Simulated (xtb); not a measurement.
Al$_{2}$F$_{6}$, singlet, geometry from GFN2-xTB (such geometries of metal compounds can be far from the true shape); xtb with GFN0-xTB.

xtb was given this input:
```
$ xtb mol.xyz --gfn 0 --grad --json

# file mol.xyz
8

Al     1.35366640     0.00526624     0.00743470
Al    -1.35366640    -0.00526624    -0.00743470
F     -0.00463586     1.17383774     0.01260132
F      2.02896856    -0.00789851     1.48219212
F      2.04500374     0.02374771    -1.45981678
F      0.00463586    -1.17383774    -0.01260132
F     -2.04500374    -0.02374771     1.45981678
F     -2.02896856     0.00789851    -1.48219212
```

Predict the main parts of the log of this xtb run.


```
   ID    Z sym.   atoms
    1   13 Al     1, 2
    2    9 F      3-8

           -------------------------------------------------
          |                Calculation Setup                |
           -------------------------------------------------

           -------------------------------------------------
          |                 G F N 0 - x T B                 |
           -------------------------------------------------

          ...................................................
          :                      SETUP                      :
          :.................................................:
          :  # basis functions                  44          :
          :  # atomic orbitals                  42          :
          :  # shells                           18          :
          :  # electrons                        48          :
          :  electronic temp.          300.0000000     K    :
          :  accuracy                    1.0000000          :
          :  -> integral cutoff          0.2500000E+02      :
          :  -> integral neglect         0.1000000E-07      :
          ...................................................

         :::::::::::::::::::::::::::::::::::::::::::::::::::::
         ::                     SUMMARY                     ::
         :::::::::::::::::::::::::::::::::::::::::::::::::::::
         :: total energy             -26.168090067655 Eh    ::
         :: gradient norm              0.047085478022 Eh/a0 ::
         :: HOMO-LUMO gap              6.651277568129 eV    ::
         ::.................................................::
         :: H0 energy                -26.104811071423 Eh    ::
         :: repulsion energy           0.108141363139 Eh    ::
         :: electrostat energy        -0.169301240290 Eh    ::
         :: -> Gsolv                   0.000000000000 Eh    ::
         ::    -> Gsasa                0.000000000000 Eh    ::
         ::    -> Gshift               0.000000000000 Eh    ::
         :: dispersion energy         -0.002119119082 Eh    ::
         :: short-range corr.          0.000000000000 Eh    ::
         :: add. restraining           0.000000000000 Eh    ::
         :: total charge              -0.000000000000 e     ::
         :::::::::::::::::::::::::::::::::::::::::::::::::::::

           -------------------------------------------------
          |                Property Printout                |
[...]
        35                          0.5269148              14.3381
       ...                                ...                  ...
        42                          3.5285024              96.0154
      -------------------------------------------------------------
                  HL-Gap            0.2444300 Eh            6.6513 eV
             Fermi-level            0.0000000 Eh            0.0000 eV

     #   Z          covCN         q      C6AA      α(0)
     1  13 Al       3.525     0.458   134.562    22.589
     2  13 Al       3.525     0.458   134.562    22.589
     3   9 F        1.338    -0.134    10.614     3.752
     4   9 F        0.672    -0.162    10.917     3.808
     5   9 F        0.672    -0.162    10.917     3.808
     6   9 F        1.338    -0.134    10.614     3.752
     7   9 F        0.672    -0.162    10.917     3.808
     8   9 F        0.672    -0.162    10.917     3.808

 Mol. C6AA /au·bohr⁶  :       1726.730396
 Mol. C8AA /au·bohr⁸  :      90610.491907
 Mol. α(0) /au        :         67.912647

Wiberg/Mayer (AO) data.
largest (>0.10) Wiberg bond orders for each atom

 ---------------------------------------------------------------------------
     #   Z sym  total        # sym  WBO       # sym  WBO       # sym  WBO
 ---------------------------------------------------------------------------
     1  13 Al   2.805 --     4 F    0.898     5 F    0.898     6 F    0.506
                             3 F    0.506
     2  13 Al   2.805 --     8 F    0.898     7 F    0.898     3 F    0.506
                             6 F    0.506
     3   9 F    1.057 --     2 Al   0.506     1 Al   0.506
     4   9 F    0.902 --     1 Al   0.898
     5   9 F    0.902 --     1 Al   0.898
     6   9 F    1.057 --     1 Al   0.506     2 Al   0.506
     7   9 F    0.902 --     2 Al   0.898
     8   9 F    0.902 --     2 Al   0.898
 ---------------------------------------------------------------------------

Topologies differ in total number of bonds
Writing topology from bond orders to xtbtopo.mol

 dipole moment from electron density (au)
     X       Y       Z
   0.0000   0.0000  -0.0000  total (Debye):    0.000

           -------------------------------------------------
          | TOTAL ENERGY              -26.168090067655 Eh   |
          | GRADIENT NORM               0.047085478022 Eh/α |
          | HOMO-LUMO GAP               6.651277568129 eV   |
           -------------------------------------------------

normal termination of xtb
```
